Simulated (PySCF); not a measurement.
Al(H)2(Me)(PH3) (CH8AlP), SMILES P.[CH3][AlH2] (of its parts, which are bonded in the computed structure), neutral, multiplicity 1.

Geometry optimised at B3LYP-D3(BJ)/def2-SVP.

These are B3LYP-D3(BJ)/def2-SVP run with PySCF values and carry that method's errors.

Frequencies are harmonic and unscaled.

**Question.** Give all harmonic wavenumbers and intensities. (An estimate is asked for; the answer gives what the named calculation found.)

**Answer.** 
```json
[
 {"mode": "1", "ν (cm⁻¹)": "88", "IR (km/mol)": "0.6", "moving atoms (share of kinetic energy)": "H 37 %, C 36 %, Al 14 %, P 13 %"},
 {"mode": "2", "ν (cm⁻¹)": "99", "IR (km/mol)": "0.0", "moving atoms (share of kinetic energy)": "H 94 %"},
 {"mode": "3", "ν (cm⁻¹)": "113", "IR (km/mol)": "0.0", "moving atoms (share of kinetic energy)": "H 98 %"},
 {"mode": "4", "ν (cm⁻¹)": "213", "IR (km/mol)": "0.6", "moving atoms (share of kinetic energy)": "H 97 %"},
 {"mode": "5", "ν (cm⁻¹)": "223", "IR (km/mol)": "5.2", "moving atoms (share of kinetic energy)": "Al 47 %, P 42 %, H 11 %"},
 {"mode": "6", "ν (cm⁻¹)": "326", "IR (km/mol)": "14.7", "moving atoms (share of kinetic energy)": "H 82 %, P 12 %"},
 {"mode": "7", "ν (cm⁻¹)": "402", "IR (km/mol)": "21.7", "moving atoms (share of kinetic energy)": "H 95 %"},
 {"mode": "8", "ν (cm⁻¹)": "515", "IR (km/mol)": "2.5", "moving atoms (share of kinetic energy)": "H 89 %"},
 {"mode": "9", "ν (cm⁻¹)": "562", "IR (km/mol)": "44.4", "moving atoms (share of kinetic energy)": "H 78 %, C 18 %"},
 {"mode": "10", "ν (cm⁻¹)": "620", "IR (km/mol)": "61.1", "moving atoms (share of kinetic energy)": "C 38 %, H 32 %, Al 29 %"},
 {"mode": "11", "ν (cm⁻¹)": "717", "IR (km/mol)": "448.4", "moving atoms (share of kinetic energy)": "H 80 %, C 12 %, Al 9 %"},
 {"mode": "12", "ν (cm⁻¹)": "744", "IR (km/mol)": "76.5", "moving atoms (share of kinetic energy)": "H 75 %, C 19 %"},
 {"mode": "13", "ν (cm⁻¹)": "779", "IR (km/mol)": "218.1", "moving atoms (share of kinetic energy)": "H 93 %"},
 {"mode": "14", "ν (cm⁻¹)": "1004", "IR (km/mol)": "42.0", "moving atoms (share of kinetic energy)": "H 92 %"},
 {"mode": "15", "ν (cm⁻¹)": "1119", "IR (km/mol)": "7.9", "moving atoms (share of kinetic energy)": "H 98 %"},
 {"mode": "16", "ν (cm⁻¹)": "1121", "IR (km/mol)": "12.6", "moving atoms (share of kinetic energy)": "H 98 %"},
 {"mode": "17", "ν (cm⁻¹)": "1215", "IR (km/mol)": "14.1", "moving atoms (share of kinetic energy)": "H 80 %, C 20 %"},
 {"mode": "18", "ν (cm⁻¹)": "1434", "IR (km/mol)": "0.3", "moving atoms (share of kinetic energy)": "H 95 %"},
 {"mode": "19", "ν (cm⁻¹)": "1436", "IR (km/mol)": "1.4", "moving atoms (share of kinetic energy)": "H 95 %"},
 {"mode": "20", "ν (cm⁻¹)": "1863", "IR (km/mol)": "279.4", "moving atoms (share of kinetic energy)": "H 95 %"},
 {"mode": "21", "ν (cm⁻¹)": "1873", "IR (km/mol)": "140.2", "moving atoms (share of kinetic energy)": "H 98 %"},
 {"mode": "22", "ν (cm⁻¹)": "2439", "IR (km/mol)": "27.6", "moving atoms (share of kinetic energy)": "H 98 %"},
 {"mode": "23", "ν (cm⁻¹)": "2459", "IR (km/mol)": "22.3", "moving atoms (share of kinetic energy)": "H 97 %"},
 {"mode": "24", "ν (cm⁻¹)": "2464", "IR (km/mol)": "21.4", "moving atoms (share of kinetic energy)": "H 97 %"},
 {"mode": "25", "ν (cm⁻¹)": "3007", "IR (km/mol)": "11.0", "moving atoms (share of kinetic energy)": "H 97 %"},
 {"mode": "26", "ν (cm⁻¹)": "3085", "IR (km/mol)": "13.2", "moving atoms (share of kinetic energy)": "H 91 %, C 9 %"},
 {"mode": "27", "ν (cm⁻¹)": "3097", "IR (km/mol)": "16.9", "moving atoms (share of kinetic energy)": "H 91 %, C 9 %"}
]
```
